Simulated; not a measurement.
Th, 90 electrons, occupied as [Rn] 6d2 7s2. Method: Dirac Kohn-Sham, LDA (Slater exchange, Perdew-Wang correlation), spin-unpolarised, spherical densities, point nucleus; open shells are shared between the two j in proportion to 2j + 1; speed of light set to 171.295 atomic units (1.25 times the physical value, a model run); computed with a radial shooting solver on a logarithmic mesh with Libxc functionals.

Normalised radial functions P(r) = r R(r) (large component), r in bohr:

r	6p1/2
0.0006567	0.0029
0.001061	0.0048
0.001715	0.0084
0.002772	0.0151
0.004516	0.0281
0.007298	0.0517
0.01179	0.0909
0.01906	0.1408
0.0308	0.1632
0.04978	0.0731
0.08044	-0.1479
0.131	-0.1901
0.2118	0.2055
0.3422	0.1899
0.5531	-0.4445
0.8939	-0.0157
1.445	0.8507
2.334	0.6008
3.803	0.1165
6.146	0.0055
9.932	0.0000

6p1/2: eigenvalue -26.560 eV, 4 radial nodes at r = 0.0594, 0.170, 0.395, 0.900 bohr, <r> = 1.80 bohr, 90 % of the charge inside 2.59 bohr.

Timing: the run behind this took 0.19 s of wall time on one thread (processor not recorded).
